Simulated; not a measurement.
Effect of the nuclear size on the protactinium ion Pa3+, [Rn] 5f2. Method: Dirac Kohn-Sham, exchange-only LDA, spin-unpolarised, spherical densities, finite nucleus; open shells fill j = l - 1/2 first; Fermi nuclear charge, rms radius 5.6995 fm; computed with a radial shooting solver on a logarithmic mesh with Libxc functionals. The rms radius is varied about that value; shifts are against it.

[
 {"rms radius (fm)": "4.8389", "total energy shift (eV)": "-91.0", "density at nucleus (e/bohr^3)": "6.236e+06", "1s1/2 shift (meV)": "-35300", "2s1/2 shift (meV)": "-5890", "5p1/2 shift (meV)": "-3.07", "6s1/2 shift (meV)": "-18.0", "6p1/2 shift (meV)": "-0.206", "5f5/2 shift (meV)": "1.87", "7s1/2 (empty) shift (meV)": "-3.63"},
 {"rms radius (fm)": "5.2891", "total energy shift (eV)": "-44.2", "density at nucleus (e/bohr^3)": "5.938e+06", "1s1/2 shift (meV)": "-17200", "2s1/2 shift (meV)": "-2860", "5p1/2 shift (meV)": "-1.50", "6s1/2 shift (meV)": "-8.74", "6p1/2 shift (meV)": "-0.101", "5f5/2 shift (meV)": "0.911", "7s1/2 (empty) shift (meV)": "-1.77"},
 {"rms radius (fm)": "5.6995", "total energy shift (eV)": "0", "density at nucleus (e/bohr^3)": "5.698e+06", "1s1/2 shift (meV)": "0.000", "2s1/2 shift (meV)": "0.000", "5p1/2 shift (meV)": "0.000", "6s1/2 shift (meV)": "0.000", "6p1/2 shift (meV)": "0.000", "5f5/2 shift (meV)": "0.000", "7s1/2 (empty) shift (meV)": "0.000"},
 {"rms radius (fm)": "5.9446", "total energy shift (eV)": "27.1", "density at nucleus (e/bohr^3)": "5.567e+06", "1s1/2 shift (meV)": "10500", "2s1/2 shift (meV)": "1760", "5p1/2 shift (meV)": "0.924", "6s1/2 shift (meV)": "5.36", "6p1/2 shift (meV)": "0.063", "5f5/2 shift (meV)": "-0.559", "7s1/2 (empty) shift (meV)": "1.08"},
 {"rms radius (fm)": "6.7026", "total energy shift (eV)": "114", "density at nucleus (e/bohr^3)": "5.21e+06", "1s1/2 shift (meV)": "44400", "2s1/2 shift (meV)": "7390", "5p1/2 shift (meV)": "3.91", "6s1/2 shift (meV)": "22.5", "6p1/2 shift (meV)": "0.268", "5f5/2 shift (meV)": "-2.35", "7s1/2 (empty) shift (meV)": "4.56"}
]

Slopes of the eigenvalues against <r^2> in GHz/fm^2, as finite differences over the two radii next to the reference (eigenvalue slopes, not the field-shift constants of lines): 1s1/2 910000, 2s1/2 152000, 5p1/2 79.5, 6s1/2 463, 6p1/2 5.38, 5f5/2 -48.3, 7s1/2 (empty) 93.5.

Cost: 5 timed runs behind this needed 0.18 s of wall time each, on one thread (processor not recorded).
